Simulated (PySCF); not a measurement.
Species: C3H5Cl3OSi.
Geometry (GFN2-xTB, Å), atoms numbered from 1 in this order:
```xyz
13
C3H5Cl3OSi angstrom
O     -2.107   -1.224    0.851
C     -1.003   -1.171    0.385
C     -0.091   -0.004    0.521
Si    -0.702    1.239   -0.846
C      1.358   -0.351    0.355
Cl     1.831   -1.729    1.402
Cl     2.392    1.029    0.788
Cl     1.703   -0.792   -1.330
H     -0.604   -1.987   -0.246
H     -0.244    0.462    1.496
H     -1.011    0.481   -2.054
H     -1.899    1.848   -0.276
H      0.372    2.200   -1.064
```

Mayer bond orders were computed from the PBE0/pcSseg-1 density (PySCF). Geometry: GFN2-xTB, one conformer, isolated molecule.

Question: Rank these bonds by Mayer order, highest first.
A. C3–C5
B. C5–Cl8
C. C3–Si4
D. O1–C2
E. C2–C3

Answer: D (2.00), B (1.03), E (0.95), A (0.89), C (0.76).

Q: Set the orders of all bonds between heavy atoms beside their lengths and the difference of the IAO charges at their ends.

A: 
| bond | Mayer order | length (Å) | q(first) − q(second) (e) |
| --- | --- | --- | --- |
| O1–C2 | 2.003 | 1.200 | -0.646 |
| C5–Cl7 | 1.055 | 1.778 | +0.063 |
| C5–Cl6 | 1.046 | 1.794 | +0.077 |
| C5–Cl8 | 1.030 | 1.775 | +0.060 |
| C2–C3 | 0.954 | 1.487 | +0.694 |
| C3–C5 | 0.889 | 1.499 | -0.466 |
| C3–Si4 | 0.760 | 1.946 | -1.044 |

The Mayer order sums products of elements of PS (density times overlap matrix) between the two atoms' basis functions, so it depends on the basis set.

The PBE0/pcSseg-1 NMR shielding run behind this (13 atoms in its input) took 70 s on one thread of Arm Neoverse N1, with a peak memory of 0.9 GiB. The host was shared with other jobs, which can slow a run.
